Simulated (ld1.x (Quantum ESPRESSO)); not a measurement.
## barium PAW: all-electron and pseudo phase curves

| Property | Result |
| --- | --- |
| Element | Ba |
| Generator | ld1.x (Quantum ESPRESSO) 7.5 |
| Type | PAW |
| Functional | LDA (PZ) |
| Relativity | scalar-relativistic |
| Frozen core | [Kr] 4d10 |
| Valence charge | 10 |
| Reference configuration | 5s2 5p6 5d0 6s2 6p0 |
| Partial waves | 5s (bound): rcut 2.10, rcutus 2.45 bohr; 6s (bound): rcut 2.10, rcutus 2.45 bohr; 5p (bound): rcut 2.55, rcutus 3.45 bohr; 6p (bound, empty): rcut 2.55, rcutus 3.45 bohr; 5d (bound, empty): rcut 2.40, rcutus 3.35 bohr; 5d channel at 2.2 Ry: rcut 2.40, rcutus 3.35 bohr |
| Local potential | all-electron potential smoothed inside 1.85 bohr (lloc = -1) |
| Core correction | Bessel-smoothed model core, default radius (core density twice the valence density) |
| Augmentation charge | BG, radius 2.15 bohr |

The phase is arctan(r·u′/u) with u = r·R(r), unwrapped; energies in Ry, scanned from -4 to 5 Ry. A pole is an energy at which the radial function vanishes at the test radius. The pseudo phase is shifted by a multiple of π to meet the all-electron one at the reference energy, and phase errors are pseudo minus all-electron; the curves can meet again beyond the range given. Levels narrower than the energy grid can be missing from the lists of poles.

Question: For each channel, where are the poles, and over which energies does the pseudopotential scatter like the atom?

Answer:

| channel | radius (bohr) | reference energy (Ry) | poles, all-electron | poles, pseudo | unbroken range about the reference energy with phases within 0.05 rad | phase error 1 Ry above the reference energy (rad) |
| --- | --- | --- | --- | --- | --- | --- |
| s | 3.74 | -0.25 | -2.46, 1.29 | -3.71, -2.46, 1.23, 3.67 | -3.7 to 2.1 | -0.005 |
| p | 3.74 | -0.09 | -1.31, 2.12 | -1.23, 1.23 | -0.9 to 0.2 | -0.232 |
| d | 3.74 | -0.16 | 0.30, 3.68 | 0.29, 3.53 | below 4.1 | -0.004 |

The ghost test of this file was not conclusive. Its overlap operator is not positive definite in a basis up to 400 Ry (lowest eigenvalue s -0.16, p -0.46), so the file is unfit for use: the generalised eigenproblem breaks down once the basis is large enough, and its test numbers describe a broken file.

Phases in the s channel:

```json
{"E (Ry)": "-4.00", "all-electron": "1.423", "pseudo": "4.566"}
{"E (Ry)": "-3.52", "all-electron": "1.409", "pseudo": "1.406"}
{"E (Ry)": "-3.04", "all-electron": "1.388", "pseudo": "1.387"}
{"E (Ry)": "-2.56", "all-electron": "1.247", "pseudo": "1.246"}
{"E (Ry)": "-2.08", "all-electron": "-1.766", "pseudo": "-1.767"}
{"E (Ry)": "-1.60", "all-electron": "-1.818", "pseudo": "-1.819"}
{"E (Ry)": "-1.12", "all-electron": "-1.898", "pseudo": "-1.898"}
{"E (Ry)": "-0.64", "all-electron": "-2.094", "pseudo": "-2.095"}
{"E (Ry)": "-0.16", "all-electron": "-3.077", "pseudo": "-3.077"}
{"E (Ry)": "0.32", "all-electron": "-4.359", "pseudo": "-4.363"}
{"E (Ry)": "0.80", "all-electron": "-4.610", "pseudo": "-4.616"}
{"E (Ry)": "1.28", "all-electron": "-4.711", "pseudo": "-4.721"}
{"E (Ry)": "1.76", "all-electron": "-4.779", "pseudo": "-4.800"}
{"E (Ry)": "2.24", "all-electron": "-4.850", "pseudo": "-4.914"}
{"E (Ry)": "2.72", "all-electron": "-4.962", "pseudo": "-5.508"}
{"E (Ry)": "3.20", "all-electron": "-5.298", "pseudo": "-7.649"}
{"E (Ry)": "3.68", "all-electron": "-6.952", "pseudo": "-7.857"}
{"E (Ry)": "4.16", "all-electron": "-7.570", "pseudo": "-7.992"}
{"E (Ry)": "4.64", "all-electron": "-7.711", "pseudo": "-8.373"}
```

Cost: the calculation behind this needed 1.7 s on one thread (processor not recorded).
